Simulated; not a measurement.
Consider the silylene formation by 1,1-elimination: `CO[SiH](O)O` → CH₃OH + `O[Si]O`.

Program: an electronic-structure code. Geometries: PBE0-D4/def2-TZVP. ΔE: electronic, gas phase. CCSD(T)/CBS adds triple-zeta CCSD(T) − MP2 to the extrapolated MP2 energy (def2 sets, frozen cores). This one scheme is used for every species. DFT in def2-TZVPP. One conformer a species, not always the lowest.

`CO[SiH](O)O`:

Cartesian coordinates in Å:
```
C -1.148 -1.076 0.769
O -0.559 0.188 0.560
Si 0.477 0.518 -0.662
O 1.894 -0.284 -0.577
O 0.770 2.123 -0.567
H -1.589 -1.474 -0.152
H -0.415 -1.797 1.144
H -1.941 -0.966 1.511
H -0.118 0.093 -1.945
H 2.537 0.020 0.067
H 0.092 2.655 -0.149
```

CH₃OH:

```xyz
6

C     0.063    0.345   -0.061
O    -0.515   -0.776    0.566
H    -0.342    1.230    0.430
H    -0.187    0.403   -1.128
H     1.155    0.367    0.045
H    -0.174   -1.569    0.148
```

`O[Si]O`:

Z-matrix (Å, degrees):
```
O
Si 1 1.642
H 1 0.964 2 117.5
O 2 1.663 1 99.4 3 0.0
H 4 0.960 2 116.1 1 180.0
```

Is it downhill or uphill in electronic energy at CCSD(T)/CBS, and by how much? (Estimate.)

The program gave: Uphill: ΔE = +2.62 eV.

What do these levels give: PBE-D4, PBE-QIDH, r2SCAN, CAM-B3LYP, RPA@PBE/def2-TZVPP, CCSD/CBS(def2)? (An estimate is asked.)

The calculation gave: PBE-D4 2.39, PBE-QIDH 2.75, r2SCAN 2.71, CAM-B3LYP 2.57, RPA@PBE/def2-TZVPP 2.42, CCSD/CBS(def2) 2.64 eV.

Largest T1 diagnostic among the species: 0.015.

The D4 term adds +0.14 eV with B3LYP and +0.08 eV with PBE0; it sums over pairs of atoms, weighted by their polarisabilities, and B3LYP, whose exchange is more repulsive, gets the larger term. Leaving LDA and LC-ωPBE aside and taking each functional with its dispersion term where it has one, the values, not all of them listed here, spread over 0.50 eV, from BLYP-D4 to r2SCAN0-D4. LDA lies +0.37 eV from PBE without D4.

B3LYP here is the variant with VWN-RPA as its local correlation; programs differ in this.

Wall-clock times of runs on species here (5 to 11 atoms): BLYP-D4/def2-TZVPP single point (3 runs), 0.55 to 2.2 s each; PBE0-D4/def2-TZVPP single point (3 runs), 0.6 to 4.1 s each; PBE-D4/def2-TZVPP single point (3 runs), 0.65 to 2.8 s each; PBE0-D4/def2-TZVP relaxation (3 runs), 5.5 to 44 s each; CCSD(T)/def2-TZVPP single point (3 runs), 3.7 s to 1.7 min each; PBE0-D4/def2-TZVP vibrational analysis (3 runs), 16 s to 2.6 min each. They ran on 2 to 4 threads (processor not recorded). The program was a development build.
